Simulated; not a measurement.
Consider the ligand exchange at the Si–Cl bond: `CO[Si]([SiH3])(Cl)Cl` + NH₃ → `CO[Si](N)([SiH3])Cl` + HCl.

Calculated with an electronic-structure code (gas phase, PBE0-D4/def2-TZVP geometries, no zero-point term in ΔE). CBS: MP2 limit from def2 TZ/QZ plus the TZ coupled-cluster correction, frozen cores. This one scheme is used for every species. DFT in def2-TZVPP. B3LYP here is the variant with VWN-RPA as its local correlation; programs differ in this. Each species was taken in one conformer, which may not be the lowest.

```
             level  ΔE (kJ/mol)
         r2SCAN-D4         43.6
           PBE0-D4         43.9
          B3LYP-D4         41.9
            B2PLYP         41.5
SCS-MP2/def2-TZVPP         40.8
CCSD(T)/def2-TZVPP         38.2
SCS-MP2/def2-QZVPP         42.7
     MP2/CBS(def2)         46.3
```

Question: What does CCSD(T)/CBS give? (Best estimate.)

Answer: The calculation gave: +41.9 kJ/mol. The listed levels differ from it by 1.7, 2.0, 0.0, -0.4, -1.1, -3.7, 0.8, 4.4 kJ/mol.

Largest T1 diagnostic among the species: 0.011.

CCSD(T)/CBS has its own doubt, a few kJ/mol and more with outer-core shells, so smaller differences from it don't rank the levels.

Wall times of runs on species here: PBE0-D4/def2-TZVP relaxation (4 runs), 0.65 to 43 s each. They ran on 2 threads of AMD EPYC 7R13 (where recorded), plus one NVIDIA H100 GPU for 2 of the runs. Some shared hosts and GPUs; development build.
